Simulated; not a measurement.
All-electron atom: the bromine ion Br2+ in [Ar] 3d10 4s2 4p2 4f1 (not the ground configuration). Calculated with a radial shooting solver on a logarithmic mesh with Libxc functionals: scalar-relativistic Kohn-Sham, exchange-only PBE, spin-polarised, spherical densities, point nucleus; open shells are filled with parallel spins first.

Radial electron density D(r) = 4 pi r^2 rho(r):

| r (bohr) | D(r) (e/bohr) | spin D(r) |
|---|---|---|
| 0.007426 | 13.57 | -0.000289 |
| 0.008577 | 16.55 | -0.000282 |
| 0.009984 | 20.12 | -0.000214 |
| 0.01162 | 24.08 | -0.0000325 |
| 0.01342 | 28.07 | 0.000319 |
| 0.01563 | 32.34 | 0.00101 |
| 0.01819 | 36.36 | 0.00221 |
| 0.02118 | 39.79 | 0.00422 |
| 0.02446 | 42.13 | 0.00723 |
| 0.02848 | 43.34 | 0.0121 |
| 0.03315 | 43.10 | 0.0192 |
| 0.03828 | 41.64 | 0.0288 |
| 0.04457 | 39.27 | 0.0422 |
| 0.05189 | 36.91 | 0.0592 |
| 0.05992 | 35.64 | 0.0778 |
| 0.06976 | 36.21 | 0.0978 |
| 0.08121 | 39.10 | 0.114 |
| 0.09454 | 43.74 | 0.122 |
| 0.1092 | 48.34 | 0.115 |
| 0.1271 | 51.36 | 0.0892 |
| 0.148 | 50.73 | 0.0486 |
| 0.1709 | 46.36 | 0.00772 |
| 0.1989 | 39.15 | -0.0171 |
| 0.2316 | 32.17 | -0.000544 |
| 0.2675 | 28.42 | 0.0628 |
| 0.3114 | 28.65 | 0.164 |
| 0.3625 | 31.79 | 0.255 |
| 0.422 | 34.65 | 0.279 |
| 0.4874 | 34.41 | 0.214 |
| 0.5674 | 30.14 | 0.0862 |
| 0.6605 | 23.09 | -0.0120 |
| 0.7628 | 16.06 | 0.0215 |
| 0.8881 | 10.17 | 0.249 |
| 1.034 | 6.564 | 0.643 |
| 1.194 | 4.852 | 1.06 |
| 1.39 | 3.942 | 1.39 |
| 1.618 | 3.204 | 1.45 |
| 1.884 | 2.351 | 1.25 |
| 2.176 | 1.531 | 0.917 |
| 2.533 | 0.8470 | 0.573 |
| 2.948 | 0.4401 | 0.344 |
| 3.405 | 0.2702 | 0.242 |
| 3.964 | 0.2204 | 0.215 |
| 4.615 | 0.2167 | 0.216 |
| 5.33 | 0.2029 | 0.203 |
| 6.205 | 0.1608 | 0.161 |
| 7.223 | 0.1040 | 0.104 |
| 8.409 | 0.05382 | 0.0538 |
| 9.711 | 0.02270 | 0.0227 |
| 11.31 | 0.006626 | 0.00663 |
| 13.16 | 0.001295 | 0.00129 |
| 15.2 | 0.0001811 | 0.000181 |

D(r) has 3 maxima, at r = 0.0299, 0.134, 0.450 bohr, and minima at 0.0624, 0.285 bohr, inside which lie 2.07, 11.01 electrons.

Time and hardware: the calculation behind this needed 0.23 s of wall time on one thread of Intel Xeon Platinum 8488C. The host was shared with other jobs, which can slow a run.
